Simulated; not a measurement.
Reactions of `C[NH][In]([Cl])[Cl]`.

Program: an electronic-structure code. Geometries: PBE0-D4/def2-TZVP. ΔE: electronic, gas phase. CCSD(T)/CBS adds triple-zeta CCSD(T) − MP2 to the extrapolated MP2 energy (def2 sets, frozen cores). This one scheme is used for every species. Functionals use def2-TZVPP. def2 core potentials past Kr. For Br, In outer-core shells are correlated without core-valence functions, which leaves a few kJ/mol of doubt a bond. Scalar relativity is left out up to krypton. Each species was taken in one conformer, which may not be the lowest.

```json
{"reaction": "`C[NH][In]([Cl])[Cl]` + H₂S → `[SH][In]([Cl])[Cl]` + CH₃NH₂", "ωB97X-V (kJ/mol)": "-78", "PBE-D4 (kJ/mol)": "-82", "CCSD/CBS(def2) (kJ/mol)": "-76", "r2SCAN-D4 (kJ/mol)": "-83", "CCSD(T)/CBS(def2) (kJ/mol)": "-75"}
{"reaction": "`C[NH][In]([Cl])[Cl]` + CH₃OH → `C[O][In]([Cl])[Cl]` + CH₃NH₂", "ωB97X-V (kJ/mol)": "-8", "PBE-D4 (kJ/mol)": "-9", "CCSD/CBS(def2) (kJ/mol)": "-5", "r2SCAN-D4 (kJ/mol)": "-11", "CCSD(T)/CBS(def2) (kJ/mol)": "-5"}
{"reaction": "`C[NH][In]([Cl])[Cl]` + `[NH2][Al]([F])[Br]` → `C[NH][Al]([F])[Br]` + `[NH2][In]([Cl])[Cl]`", "ωB97X-V (kJ/mol)": "0", "PBE-D4 (kJ/mol)": "-2", "CCSD/CBS(def2) (kJ/mol)": "2", "r2SCAN-D4 (kJ/mol)": "-1", "CCSD(T)/CBS(def2) (kJ/mol)": "2"}
{"reaction": "`C[NH][In]([Cl])[Cl]` + `O[SiH3]` → `[SiH3][O][In]([Cl])[Cl]` + CH₃NH₂", "ωB97X-V (kJ/mol)": "-26", "PBE-D4 (kJ/mol)": "-20", "CCSD/CBS(def2) (kJ/mol)": "-26", "r2SCAN-D4 (kJ/mol)": "-25", "CCSD(T)/CBS(def2) (kJ/mol)": "-25"}
{"reaction": "`C[NH][In]([Cl])[Cl]` + `[SiH3]N[SiH3]` → `[SiH3][N]([SiH3])[In]([Cl])[Cl]` + CH₃NH₂", "ωB97X-V (kJ/mol)": "-12", "PBE-D4 (kJ/mol)": "-12", "CCSD/CBS(def2) (kJ/mol)": "-17", "r2SCAN-D4 (kJ/mol)": "-13", "CCSD(T)/CBS(def2) (kJ/mol)": "-19"}
{"reaction": "`C[NH][In]([Cl])[Cl]` + `B1CN[SiH2]1` → `CN1CB[SiH2]1` + `[NH2][In]([Cl])[Cl]`", "ωB97X-V (kJ/mol)": "-21", "PBE-D4 (kJ/mol)": "-25", "CCSD/CBS(def2) (kJ/mol)": "-19", "r2SCAN-D4 (kJ/mol)": "-25", "CCSD(T)/CBS(def2) (kJ/mol)": "-20"}
```

Largest T1 diagnostic: 0.015, for `C[O][In]([Cl])[Cl]`.

Wall-clock times of runs on species here (3 to 13 atoms): PBE-D4/def2-TZVPP single point (15 runs), 0.2 to 3.8 s each on 2 to 4 threads, plus one NVIDIA H100 GPU for one of the runs; PBE0-D4/def2-TZVP vibrational analysis (14 runs), 2.9 s to 3 min each on 2 to 4 threads, plus one NVIDIA H100 GPU for one of the runs. They ran on various AMD EPYC and Arm Neoverse processors (where recorded). Some hosts and some GPUs were shared, so the times are rough. The program was a development build.
